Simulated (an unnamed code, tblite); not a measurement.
Forces on trans-PtMe2(CNMe)2 (C6H12N2Pt) at its PBE0-D4/def2-SVP geometry. Total charge 0; singlet.

In the def2 sets Pt takes a core potential; there is no spin–orbit coupling. The xTB rows come from tblite.

GFN1-xTB (tblite), largest force 0.63 eV/Å:

```xyz
21
positions Å, forces eV/Å
Pt   -0.014   -0.004    0.017   -0.018   -0.022    0.026
C    -1.554   -0.412   -1.418    0.019    0.006   -0.025
H    -1.167   -0.264   -2.442   -0.323   -0.116    0.467
H    -2.429    0.247   -1.300    0.371   -0.337   -0.152
H    -1.920   -1.450   -1.353    0.125    0.500   -0.132
C    -0.634    1.816    0.173    0.078   -0.210   -0.024
N    -1.006    2.920    0.264    0.198   -0.584   -0.050
C    -1.449    4.246    0.371   -0.212    0.595    0.057
H    -1.822    4.603   -0.601    0.097   -0.134    0.177
H    -0.625    4.899    0.696   -0.131   -0.190   -0.070
H    -2.264    4.314    1.106    0.180   -0.083   -0.146
C     1.537    0.402    1.441    0.021    0.007   -0.023
H     2.455    0.726    0.919   -0.399   -0.154    0.391
H     1.797   -0.484    2.041   -0.028    0.466   -0.250
H     1.263    1.202    2.148    0.232   -0.365   -0.300
C     0.617   -1.820   -0.151   -0.072    0.223    0.013
N     1.000   -2.919   -0.257   -0.203    0.583    0.056
C     1.461   -4.237   -0.388    0.200   -0.599   -0.047
H     2.551   -4.276   -0.244   -0.228    0.076   -0.025
H     1.220   -4.628   -1.388    0.025    0.142    0.193
H     0.983   -4.881    0.366    0.067    0.193   -0.138
```

GFN2-xTB (tblite), largest force 0.50 eV/Å:

```
Pt 0.036 -0.002 -0.038
C -0.109 -0.019 0.042
H -0.109 -0.046 0.289
H 0.237 -0.217 -0.107
H 0.084 0.313 -0.086
C 0.168 -0.465 -0.047
N -0.066 0.183 0.016
C 0.013 -0.054 -0.001
H 0.111 -0.175 0.197
H -0.138 -0.234 -0.075
H 0.215 -0.123 -0.170
C -0.030 -0.008 0.115
H -0.258 -0.094 0.148
H -0.013 0.294 -0.162
H 0.156 -0.231 -0.192
C -0.157 0.474 0.033
N 0.061 -0.185 -0.014
C -0.022 0.051 0.010
H -0.264 0.107 -0.020
H 0.016 0.180 0.219
H 0.068 0.249 -0.155
```

r2SCAN-D4/def2-TZVP (unnamed code), largest force 0.45 eV/Å:

```
Pt 0.003 -0.002 -0.002
C -0.285 -0.074 -0.248
H -0.061 -0.028 0.251
H 0.224 -0.145 -0.011
H 0.107 0.243 0.002
C 0.072 -0.183 -0.021
N 0.090 -0.282 -0.020
C -0.142 0.430 0.033
H 0.094 -0.107 0.228
H -0.187 -0.176 -0.078
H 0.200 -0.040 -0.175
C 0.270 0.072 0.265
H -0.229 -0.080 0.093
H -0.078 0.197 -0.160
H 0.045 -0.188 -0.184
C -0.060 0.189 0.007
N -0.100 0.278 0.033
C 0.150 -0.426 -0.044
H -0.265 0.032 -0.031
H 0.048 0.114 0.238
H 0.104 0.176 -0.175
```

Wall times with 21 atoms in the input: r2SCAN-D4/def2-TZVP single point in the unnamed code, 12 s on 4 threads, on Arm Neoverse V2. The times give a sense of scale. The hosts were shared with other jobs. The unnamed code was a development build.
